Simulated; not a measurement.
Reactions of H6NPSi (`N[SiH2]P`).

Isolated molecules relaxed with PBE0-D4/def2-TZVP; ΔE leaves out vibrations. CCSD(T)/CBS is the MP2 limit (def2-TZVPP, def2-QZVPP) plus CCSD(T) − MP2 in def2-TZVPP, frozen cores. This one scheme is used for every species. Functionals use def2-TZVPP. def2 core potentials past Kr. For Ge, Se, Te outer-core shells are correlated without core-valence functions, which leaves a few kJ/mol of doubt a bond. Scalar relativity is left out up to krypton. One conformer a species, not always the lowest.

```tsv
reaction	CCSD(T)/CBS(def2) (kJ/mol)
`N[SiH2]P` + `C#[C][AlH][F]` → `C#C[SiH2]N` + `[F][AlH][PH2]`	?
`N[SiH2]P` + `N=CSCO` → `OCSP` + `N=C[SiH2]N`	11
`N[SiH2]P` + CH₃OH → `CO[SiH2]P` + NH₃	-49
`N[SiH2]P` + `[OH][AlH][SH]` → `[OH][AlH][SiH2]P` + `NS`	256
`N[SiH2]P` + `CCl` → `N[SiH2]CCl` + PH₃	18
`N[SiH2]P` + `[SiH3][CH2][GeH2][SH]` → `[SiH3][CH2][GeH2][PH2]` + `N[SiH2]S`	?
`N[SiH2]P` + CH₃OH → `CO[SiH2]N` + PH₃	-94
`N[SiH2]P` + `FC([SiH3])[TeH]` → `N[SiH2]C(F)[SiH3]` + `P[TeH]`	-38
`N[SiH2]P` + `CO[Si](C)(N)F` → `C[Si](N)(F)P` + `CO[SiH2]N`	3
`N[SiH2]P` + `[SeH][SiH2][SeH]` → `P[Se][SiH2][SeH]` + `N[SiH3]`	?
```

Task: Fill in the missing values. (Estimate.)

Result: Computed: `N[SiH2]P` + `C#[C][AlH][F]` → `C#C[SiH2]N` + `[F][AlH][PH2]`: -10.2 kJ/mol; `N[SiH2]P` + `[SiH3][CH2][GeH2][SH]` → `[SiH3][CH2][GeH2][PH2]` + `N[SiH2]S`: -25.3 kJ/mol; `N[SiH2]P` + `[SeH][SiH2][SeH]` → `P[Se][SiH2][SeH]` + `N[SiH3]`: +1.1 kJ/mol.

Largest T1 diagnostic: 0.014, for `[OH][AlH][SiH2]P`.

Wall times of runs on species here (4 to 14 atoms): PBE0-D4/def2-TZVPP single point (28 runs), 0.46 to 19 s each on 2 to 4 threads, plus one NVIDIA H100 GPU for one of the runs; PBE0-D4/def2-TZVP vibrational analysis (22 runs), 7.5 s to 7.7 min each on 2 to 4 threads. They ran on various AMD EPYC, Arm Neoverse and Intel Xeon processors (where recorded). Some hosts and some GPUs were shared, and the program was a development build.
